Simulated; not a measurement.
def2 core potentials replace the inner electrons of Sn.

Species: drum (HSn)5(benzylSn)O6(HCO2)6 (charge 0, multiplicity 1).

### Question
Give a relaxed geometry from PBE-D3(BJ)/def2-SVP.

### Answer
One answer among several that fit: the end point of this relaxation, one of several conformers.
Bond lengths (Å): Sn1–O2 2.143, Sn1–O6 2.142, Sn1–O7 2.139, Sn1–Sn8 3.269, Sn1–Sn12 3.272, Sn1–O13 2.229, Sn1–O34 2.215, Sn1–C42 2.182, O2–Sn3 2.124, O2–Sn8 2.136, Sn3–O4 2.130, Sn3–Sn8 3.268, Sn3–O9 2.141, Sn3–Sn10 3.271, Sn3–O18 2.214, Sn3–O21 2.212, Sn3–H37 1.719, O4–Sn5 2.131, O4–Sn10 2.141, Sn5–O6 2.124, Sn5–Sn10 3.271, Sn5–O11 2.140, Sn5–Sn12 3.267, Sn5–O26 2.212, Sn5–O29 2.212, Sn5–H38 1.720, O6–Sn12 2.134, O7–Sn8 2.128, O7–Sn12 2.133, Sn8–O9 2.132, Sn8–O14 2.216, Sn8–O17 2.216, Sn8–H39 1.717, O9–Sn10 2.129, Sn10–O11 2.128, Sn10–O22 2.215, Sn10–O25 2.215, Sn10–H40 1.718, O11–Sn12 2.133, Sn12–O30 2.217, Sn12–O33 2.209, Sn12–H41 1.718, O13–C15 1.266, O14–C15 1.266, C15–H16 1.121, O17–C19 1.266, O18–C19 1.266, C19–H20 1.120, O21–C23 1.266, O22–C23 1.265, C23–H24 1.120, O25–C27 1.265, O26–C27 1.266, C27–H28 1.120, O29–C31 1.267, O30–C31 1.265, C31–H32 1.120, O33–C35 1.267, O34–C35 1.264, C35–H36 1.120 (the first ones only). Angles (°): O2–Sn1–O6 105.5, O2–Sn1–O7 78.2, O2–Sn1–Sn8 40.1, O2–Sn1–Sn12 100.7, O2–Sn1–O13 85.3, O2–Sn1–O34 158.4, O2–Sn1–C42 100.0, O6–Sn1–O7 78.2, O6–Sn1–Sn8 100.7, O6–Sn1–Sn12 40.0, O6–Sn1–O13 160.9, O6–Sn1–O34 86.6, O6–Sn1–C42 98.9, O7–Sn1–Sn8 39.9, O7–Sn1–Sn12 40.0, O7–Sn1–O13 89.0, O7–Sn1–O34 87.1, O7–Sn1–C42 175.9, Sn8–Sn1–Sn12 73.4, Sn8–Sn1–O13 77.3, Sn8–Sn1–O34 120.9, Sn8–Sn1–C42 139.1, Sn12–Sn1–O13 123.5, Sn12–Sn1–O34 76.9, Sn12–Sn1–C42 137.8, O13–Sn1–O34 78.6, O13–Sn1–C42 94.5, O34–Sn1–C42 95.6, Sn1–O2–Sn3 131.6, Sn1–O2–Sn8 99.6, Sn3–O2–Sn8 100.2, O2–Sn3–O4 104.8, O2–Sn3–Sn8 40.1, O2–Sn3–O9 78.4, O2–Sn3–Sn10 100.4, O2–Sn3–O18 86.1, O2–Sn3–O21 160.1, O2–Sn3–H37 101.0, O4–Sn3–Sn8 100.2, O4–Sn3–O9 78.2, O4–Sn3–Sn10 40.1, O4–Sn3–O18 160.1, O4–Sn3–O21 86.2, O4–Sn3–H37 100.9, Sn8–Sn3–O9 40.0, Sn8–Sn3–Sn10 73.1, Sn8–Sn3–O18 77.3, Sn8–Sn3–O21 122.5, Sn8–Sn3–H37 139.7, O9–Sn3–Sn10 39.9, O9–Sn3–O18 88.0, O9–Sn3–O21 87.9, O9–Sn3–H37 178.8, Sn10–Sn3–O18 122.3, Sn10–Sn3–O21 77.2, Sn10–Sn3–H37 139.5, O18–Sn3–O21 79.0, O18–Sn3–H37 93.1, O21–Sn3–H37 92.9, Sn3–O4–Sn5 132.6 (the first ones only).
